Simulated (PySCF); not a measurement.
## Heavy-atom effects in SMILES [CH3][Cd][CH3], C2H6Cd

Geometry:
| atom | x (Å) | y (Å) | z (Å) |
| --- | --- | --- | --- |
| Cd1 | 0.024 | -0.015 | -0.003 |
| C2 | 0.006 | -0.033 | 2.112 |
| H3 | -0.456 | 0.886 | 2.505 |
| H4 | 1.026 | -0.101 | 2.520 |
| H5 | -0.569 | -0.891 | 2.495 |
| C6 | 0.026 | 0.015 | -2.118 |
| H7 | -1.003 | 0.001 | -2.511 |
| H8 | 0.558 | -0.856 | -2.529 |
| H9 | 0.520 | 0.924 | -2.497 |

[PySCF 2.14.0: GIAO shieldings; PBE/pcJ-1 (dyall-v2z on Cd), isolated molecule, finite nuclei, PBE0-D3(BJ)/def2-SVP geometry]

Equivalent atoms are averaged.

Isotropic shieldings, without relativity:
| atoms | σ (ppm) |
| --- | --- |
| Cd1 | 3031 |
| C2/C6 | 194.0 |
| H3/H4/H5/H7/H8/H9 | 31.76 |

Problem. How do these values change with scalar relativity and with spin–orbit coupling?

Solution. 
```
            atoms  place against the nearest atom past Zn  scalar change  spin change  σ, full (ppm)
              Cd1                                  itself            +26         +697           3755
            C2/C6                                  bonded           -5.3         -6.8          181.9
H3/H4/H5/H7/H8/H9                            2 bonds away          -0.24        -0.08          31.43
```

Scalar change: spin-free X2C less non-relativistic. Spin change: spin–orbit X2C less spin-free X2C; at a heavy nucleus it also holds the spin-dependent field terms, which shield all compounds of the element alike (a few ppm at F already). Among H and C the largest spin change is at C2/C6 (bonded): deshielded by 6.8 ppm, so its chemical shift rises against a spin-free estimate.

Problem. How much does spin–orbit coupling lower the total energy, and what happens to the HOMO–LUMO gap?

Solution. With screened-nuclear spin–orbit coupling the energy falls by 17.3 eV, nearly all of it in the cores of the heavy atoms; the gap goes from 5.07 to 5.01 eV.

Cost: 3 timed runs behind this (PBE/pcJ-1 Cd:dyall-v2z NMR shielding; inputs of 9 atoms) took 13 to 37 s of wall time each, on one thread of Intel Xeon Platinum 8488C. The hosts were shared, so the times are rough.
